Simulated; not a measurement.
## ThOSe in a box, plane waves

DFT PBE, spin-orbit coupling, plane waves, PAW, molecule in a box. The geometry was relaxed with Gaussian bases (PBE; Th Stuttgart RSC 1997 with ECP60, O def2-SVP, Se def2-SVP).

```yaml
crystal:
  lattice:
    - [10.26, 0.0, 0.0]
    - [0.0, 9.0, 0.0]
    - [0.0, 0.0, 12.78]
  atoms:
    - { symbol: Th, position: [0.43859649, 0.5, 0.54021205] }
    - { symbol: O, position: [0.56168421, 0.50037111, 0.64825978] }
    - { symbol: Se, position: [0.53498733, 0.50029111, 0.35211268] }
basis:
  ecutwfc: 420
  ecutrho_ratio: 4
kpoints:
  mp_grid: { grid: [1, 1, 1] }
hamiltonian:
  xc: pbe
scf:
  occupations: { method: gaussian, width: 0.01 }
output:
  forces: true
  eigenvalues: true
  populations: true
  hubbard: { sites: [{ species: Th, l: f }] }
  write_density: true
  write_potential: true
  elf: true
  volumetric_format: npy
magnetization:
  noncollinear: true
  spin_orbit: true
```

Command:
```sh
dft run input.yaml --threads 4 --pin off --max-ram 8192MiB --backend cpu --events-out ev --progress --plain --runs-dir out
```
It took 5.6 s on 4 threads of Arm Neoverse V2 (shared host), peak memory 1.6 GiB.

(1) How does the SCF go?

(2) Which levels lie next to the highest filled one (eV, counted from it)?

(3) How is the f shell of Th1 filled?

(4) What forces are left at this geometry, relaxed with Gaussian bases (eV/Å)?

Answers

(1) 
```
SCF iter   1: F=—  HF=-19349.743351 eV  |F-HF|=—  |Δ(HF+E_count)|=         —  Δρ=3.17e-2
preconditioner: auto → Resta (q_TF=auto, 1.511 Å⁻¹)  ε∞=1.3  [insulator: Δε(μ)=3.566 eV  Ē_g=6.897 eV  σ=0.010 eV  W_gap=1.00  n_s
spin=Noncollinear: Resta preconditioning applied to the charge; magnetization (m_x, m_y, m_z) channels mix plain (no charge-respon
SCF iter   2: F=—  HF=-19344.497136 eV  |F-HF|=—  |Δ(HF+E_count)|=    5.25e0  Δρ=1.25e-2
SCF iter   3: F=—  HF=-19343.876318 eV  |F-HF|=—  |Δ(HF+E_count)|=   6.21e-1  Δρ=6.32e-3
...
SCF iter   7: F=—  HF=-19343.680842 eV  |F-HF|=—  |Δ(HF+E_count)|=   2.33e-4  Δρ=2.77e-4
SCF iter   8: F=—  HF=-19343.680466 eV  |F-HF|=—  |Δ(HF+E_count)|=   3.75e-4  Δρ=1.32e-4
SCF iter   9: F=—  HF=-19343.680380 eV  |F-HF|=—  |Δ(HF+E_count)|=   8.64e-5  Δρ=2.80e-5
SCF iter  10: F=—  HF=-19343.680428 eV  |F-HF|=—  |Δ(HF+E_count)|=   4.77e-5  Δρ=6.22e-6
SCF iter  11: F=-19343.680427 eV  HF=-19343.680427 eV  |F-HF|=4.90e-8  |Δ(HF+E_count)|=   3.11e-7  Δρ=1.91e-6
```

(2) Filled: -2.74, -2.74, -2.21, -2.21, -0.54, -0.54, -0.40, -0.40, 0.00, 0.00. Empty: 1.41, 1.41, 2.23, 2.23, 2.69, 2.69, 2.79, 2.79.

(3) Natural occupations, full = 1; spinor: 0.00, 0.00, 0.00, 0.00, 0.03, 0.03, 0.03, 0.03, 0.08, 0.08, 0.11, 0.11, 0.16, 0.16; in all 0.81 e. Spin moment (0.00, 0.00, 0.00) μB, orbital moment (0.00, 0.00, 0.00) μB.

(4) 
```
Th   0.05  0.00  0.06
O   -0.06  0.00 -0.07
Se   0.01  0.00  0.02
```
